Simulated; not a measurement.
Polarisability of the radium ion Ra3+, [Hg] 6p5, at imaginary frequency. Calculated with a radial shooting solver on a logarithmic mesh with Libxc functionals: scalar-relativistic Kohn-Sham, exchange-only LDA, spin-unpolarised, spherical densities, finite nucleus; Fermi nuclear charge, rms radius 5.7211 fm. Response by self-consistent Sternheimer equations with the Hartree and adiabatic exchange-only LDA kernel, the relativistic mass of each level held fixed and spin-orbit coupling left out.

| w (hartree) | alpha1(iw) (bohr^3) |
|---|---|
| 0.00266 | 10.70 |
| 0.0143 | 10.70 |
| 0.0360 | 10.68 |
| 0.0697 | 10.63 |
| 0.118 | 10.50 |
| 0.186 | 10.23 |
| 0.280 | 9.697 |
| 0.413 | 8.767 |
| 0.605 | 7.347 |
| 0.892 | 5.545 |
| 1.35 | 3.709 |
| 2.12 | 2.198 |
| 3.59 | 1.120 |
| 6.94 | 0.4317 |
| 17.5 | 0.1021 |

Static values: alpha1 = 10.70 bohr^3 (1.585 angstrom^3; uncoupled 18.05). C6 = 83.69, triple-dipole C9 = 635.3 atomic units. One-pole (London) frequency 4 C6 / (3 alpha1^2) = 0.975 hartree, against 1.390 for minus the highest occupied eigenvalue.

Timing: the run behind this took 2.2 s (wall time) on one thread (processor not recorded).
